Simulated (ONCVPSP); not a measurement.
Ba (Z = 56) ONCV: all-electron and pseudo phase curves

```json
{
  "Element": "Ba (Z = 56)",
  "Generator": "ONCVPSP 4.0.1",
  "Type": "optimised norm-conserving Vanderbilt (ONCV)",
  "Functional": "BLYP",
  "Relativity": "scalar-relativistic",
  "Frozen core": "[Kr] 4d10 5s2",
  "Valence charge": "8",
  "Reference configuration": "5p6 5d1 6s1",
  "Partial waves": "6s: rc 3.15 bohr, ncon 3, nbas 7, qcut 1.9 1/bohr, 2 projectors, debl 0.8 Ha; 5p: rc 2.00 bohr, ncon 4, nbas 7, qcut 3.6 1/bohr, 2 projectors, debl 0.5 Ha; 5d: rc 3.90 bohr, ncon 4, nbas 8, qcut 4.4 1/bohr, 2 projectors, debl 3.7 Ha",
  "Local potential": "polynomial inside 1.75 bohr (lpopt 5, dvloc0 4 Ha)",
  "Core correction": "Teter function fitted to the true core (icmod 2), fcfact 0.55"
}
```

In the p channel the program set the typed energies aside and used -0.637, 0.250 Ha.

The phase is arctan(r·R′/R) of the radial function R(r), unwrapped; energies in Ha, scanned from -2 to 5 Ha. A pole is an energy at which the radial function vanishes at the test radius. The pseudo phase is shifted by a multiple of π to meet the all-electron one at the reference energy, and phase errors are pseudo minus all-electron; the curves can meet again beyond the range given. Levels narrower than the energy grid can be missing from the lists of poles.

| channel | radius (bohr) | reference energy (Ha) | poles, all-electron | poles, pseudo | unbroken range about the reference energy with phases within 0.05 rad | phase error 1 Ha above the reference energy (rad) |
| --- | --- | --- | --- | --- | --- | --- |
| s | 3.20 | -0.10 | -1.14, 1.31, 4.89 | -0.71, 1.33, 3.24 | -0.6 to 2.6 | +0.000 |
| p | 2.03 | -0.64 | 0.74 | 0.74 | below 3.1 | -0.000 |
| d | 3.97 | -0.04 | 0.14, 1.57, 3.87 | 0.20, 3.48, 3.96 | -0.1 to 0.1 | +2.466 |

Note: ghosts flagged at negative energy: s at -19.8 eV; GHOST(+) flagged for s at 86.2 eV, d at 95.7 eV. A true bound ghost makes a file unfit for plane-wave use.

Phases in the p channel:

| E (Ha) | all-electron | pseudo |
| --- | --- | --- |
| -1.98 | 0.966 | 0.965 |
| -1.62 | 0.684 | 0.684 |
| -1.26 | 0.044 | 0.044 |
| -0.90 | -0.765 | -0.765 |
| -0.54 | -1.173 | -1.173 |
| -0.18 | -1.361 | -1.361 |
| 0.18 | -1.468 | -1.468 |
| 0.54 | -1.539 | -1.539 |
| 0.90 | -1.595 | -1.595 |
| 1.26 | -1.644 | -1.644 |
| 1.62 | -1.694 | -1.694 |
| 1.98 | -1.750 | -1.752 |
| 2.34 | -1.824 | -1.828 |
| 2.70 | -1.936 | -1.947 |
| 3.06 | -2.144 | -2.181 |
| 3.42 | -2.627 | -2.764 |
| 3.78 | -3.520 | -3.711 |
| 4.14 | -4.088 | -4.191 |
| 4.50 | -4.325 | -4.389 |
| 4.86 | -4.444 | -4.491 |

Cost: the ONCVPSP run behind this needed 5.6 s (wall time) on one thread (processor not recorded).
